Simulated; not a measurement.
All-electron atom: Fm87+ in [Ne] 3s2 3p1. Calculated with a radial shooting solver on a logarithmic mesh with Libxc functionals: scalar-relativistic Kohn-Sham, LDA (Slater exchange, VWN5 correlation), spin-polarised, spherical densities, finite nucleus; open shells are filled with parallel spins first (spin-orbit coupling, left out, can overturn this in heavy ions); Fermi nuclear charge, rms radius 5.89 fm (estimated from 0.836 A^(1/3) + 0.57 fm).

Radial electron density D(r) = 4 pi r^2 rho(r):

r (bohr)   D(r) (e/bohr)  spin D(r)
0.0006898          21.96  -0.000279
0.0007654          24.98  -0.000233
0.0008561          28.64  -0.000138
0.0009499          32.45  0.0000125
0.001054           36.68   0.000249
0.001179           41.73   0.000642
0.001308           46.90    0.00119
0.001452           52.55    0.00199
0.001611           58.68    0.00313
0.001802           65.81    0.00490
0.001999           72.89    0.00725
0.002218           80.37     0.0105
0.002481           88.77     0.0155
0.002753           96.80     0.0219
0.003055           104.9     0.0308
0.003417           113.5     0.0440
0.003791           121.2     0.0608
0.004207           128.3     0.0836
0.004705           135.1      0.117
0.005221           140.2      0.158
0.005793           144.0      0.213
0.006479           146.3      0.292
0.00719            146.7      0.388
0.007978           145.3      0.510
0.008923           141.9      0.679
0.009901           137.3      0.876
0.01099            131.8       1.12
0.01229            125.8       1.43
0.01363            120.9       1.77
0.01513            117.6       2.14
0.01679            116.9       2.55
0.01878            119.6       3.00
0.02083            125.6       3.38
0.02312            134.7       3.68
0.02586            146.5       3.85
0.02869            157.7       3.81
0.03184            166.8       3.53
0.03561            171.8       2.96
0.03951            169.9       2.20
0.04384            160.8       1.34
0.04904            143.6      0.494
0.05441            122.8     0.0327
0.06038            100.1      0.120
0.06753            77.55       1.02
0.07494            60.95       2.60
0.08315            49.73       4.71
0.093              42.93       7.10
0.1032             39.48       8.90
0.1145             36.42       9.80
0.1281             31.69       9.53
0.1421             25.57       8.23
0.1577             18.57       6.31
0.175              11.96       4.27
0.1957             6.419       2.42
0.2172             3.095       1.23
0.241              1.273      0.536
0.2695            0.4030      0.181
0.2991            0.1137     0.0543
0.3318           0.02603     0.0133
0.3712          0.004119    0.00226
0.4118         0.0005721   0.000337

D(r) has 2 maxima, at r = 0.00696, 0.0365 bohr, and minima at 0.0164 bohr, inside which lie 1.91 electrons.

Run time: the run behind this took 0.11 s of wall time on one thread (processor not recorded).
